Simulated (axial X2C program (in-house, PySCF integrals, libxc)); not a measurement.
**Curves of FCmF from open-shell CI on f7 s1**

Calculated with an axial X2C code built on PySCF integrals: two-component X2C with atomic mean-field Coulomb and Gaunt terms, basis F dyall-av3z, Cm dyall-v3z (cores contracted in-house). Orbitals come from Hartree–Fock averaged over the configuration Cm f7 s1; CI then distributes these electrons over the f, s shells of Cm.

Scan along the symmetric stretch (R is each bond); masses F 18.998 u, Cm 247.070 u, F 18.998 u. Energies in cm⁻¹ from the lowest point; levels are followed by energy order within each Ω. Lowest level at 2.123 Å: 100% f7 s1.

```
R (Å)  (1)Ω=4  (1)Ω=3  (1)Ω=2  (1)Ω=1  (1)Ω=0  (2)Ω=3  (2)Ω=2
1.974    5079    5155    5221    5267    5283   10019   10176
2.049    1248    1312    1365    1401    1414    6332    6462
2.123       0      55     100     130     140    5217    5330
2.208     774     822     860     884     893    6133    6233
2.293    3173    3215    3247    3268    3275    8663    8753
2.388    7100    7135    7163    7180    7186   12721   12803
2.505   12989   13019   13042   13056   13061   18749   18823
```

(1) Fit the curves (1)Ω=4, (1)Ω=3, (1)Ω=2, (1)Ω=1, (1)Ω=0, (2)Ω=3, (2)Ω=2 near their minima.

The 7 lowest curves are shown; the next is (2)Ω=1, from 5420 cm⁻¹.

Dynamic correlation is missing, so gaps between terms are too wide and other configurations may lie lower; the lowest level listed is that of this model, not necessarily the ground state. At most 4 roots were kept for each Ω > 0 (twice that for Ω = 0) within 2.2 eV of the lowest, so higher up levels can be missing between those listed; levels with Ω > 0 are doubly degenerate and listed once, Ω = 0 levels singly. The molecule was held linear; bending was not examined.

Answers

(1) From the open-shell CI curves, Te from the lowest:

| level | Te (cm⁻¹) | Re (Å) | ωe (cm⁻¹) |
| --- | --- | --- | --- |
| (1)Ω=4 | 0 | 2.133 | 528.2 |
| (1)Ω=3 | 54 | 2.133 | 528.1 |
| (1)Ω=2 | 98 | 2.134 | 528.1 |
| (1)Ω=1 | 127 | 2.134 | 528.1 |
| (1)Ω=0 | 137 | 2.134 | 528.1 |
| (2)Ω=3 | 5230 | 2.128 | 533.5 |
| (2)Ω=2 | 5342 | 2.128 | 533.5 |

Without dynamic correlation distances can be off by several hundredths of an Å (long for ionic bonds, short for multiple bonds) and the wavenumbers are rough.

Cost: 9 timed runs behind this (inputs of 3 atoms) took 7.1 s to 2.9 min of wall time each (median 12 s), on one thread of Intel Xeon Platinum 8259CL (Skylake/Cascade Lake). The hosts were shared with other jobs, which can slow a run.
